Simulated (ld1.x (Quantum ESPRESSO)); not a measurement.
Transferability test, ultrasoft potential for F

- Element: fluorine
- Generator: ld1.x (Quantum ESPRESSO) 7.5
- Type: ultrasoft
- Functional: PBE
- Relativity: scalar-relativistic
- Frozen core: [He]
- Valence charge: 7
- Reference configuration: 2s1 2p6
- Partial waves: 2s (bound): rcut 0.55, rcutus 0.60 bohr; 2s channel at 2.4 Ry: rcut 0.55, rcutus 0.60 bohr; 2p (bound): rcut 1.10, rcutus 1.45 bohr; 2p channel at -0.3 Ry: rcut 1.10, rcutus 1.45 bohr; 3d channel at 0.5 Ry: rcut 0.95, rcutus 1.30 bohr; 3d channel at 0.9 Ry: rcut 0.95, rcutus 1.30 bohr
- Local potential: all-electron potential smoothed inside 1.35 bohr (lloc = -2)
- Core correction: none
- Augmentation charge: PSQ, inside the norm-conserving radii

Energies are relative to the spin-unpolarised reference configuration 2s1 2p6; without spin polarisation the order of configurations can differ from experiment.

Its overlap operator is not positive definite in a basis up to 400 Ry (lowest eigenvalue s -25.30), so the file is unfit for use: the generalised eigenproblem breaks down once the basis is large enough, and its test numbers describe a broken file.

```tsv
valence configuration	charge	ΔE all-electron (eV)	error AE − PS (meV)
2s2 2p5	0	-18.814	+18
2s2 2p4	+1	0.577	+46
2s2 2p3	+2	38.961	+126
2s2 2p4.5	+0.5	-11.270	+28
2s2 2p5.3	-0.3	-21.483	+15
2s2 2p1	+4	185.401	+662
2s1 2p5	+1	19.679	+6.0
```

Levels in the configuration 2s2 2p4:

| level | all-electron (eV) | pseudo (eV) |
| --- | --- | --- |
| 2s | -47.388 | -47.401 |
| 2p | -28.309 | -28.259 |

The ghost test of this file was not conclusive.

The run behind this took 0.87 s (wall time) on one thread (processor not recorded).
